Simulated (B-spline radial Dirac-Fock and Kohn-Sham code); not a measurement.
**Elastic scattering of 200 eV electrons by the free plutonium atom**

Level of theory: relativistic (Dirac) partial waves in the static field of the Dirac-Fock atom with Furness-McCarthy exchange, without polarisation or absorption potentials; a B-spline atomic structure program. Below a few hundred eV the neglected polarisation potential matters, most of all at small angles.

```
θ (°)  dσ/dΩ (Å²/sr)  Sherman function
    0           44.0             0.000
    1           43.1            -0.001
    2           40.7            -0.001
    3           36.9            -0.002
    5           27.3            -0.004
    7           17.8            -0.007
   10           7.82            -0.016
   15           2.10            -0.040
   20           1.57            -0.009
   25           1.61             0.033
   30           1.36             0.072
   40          0.439             0.203
   50          0.116            -0.009
   60          0.295            -0.240
   70          0.342            -0.205
   80          0.247            -0.089
   90          0.190             0.115
  100          0.118             0.268
  110         0.0284             0.397
  120         0.0662            -0.246
  130          0.190            -0.159
  140          0.174            -0.140
  150         0.0368            -0.194
  160         0.0814             0.084
  170          0.373             0.023
  180          0.554             0.000
```

The total elastic cross section is 5.90 Å², the first transport cross section 2.08 Å² and the second, weighted with (3/2) sin²θ, 2.73 Å². The mean deflection is ⟨1 − cos θ⟩ = 0.353, and 12 % of the collisions scatter beyond 90°.

On this grid of angles the cross section has minima near 20°, 50°, 110°, 150°, from interference among the few low partial waves with large phase shifts.

Values without a named source are computed, but for edge energies of neutral atoms, which are taken from tables.
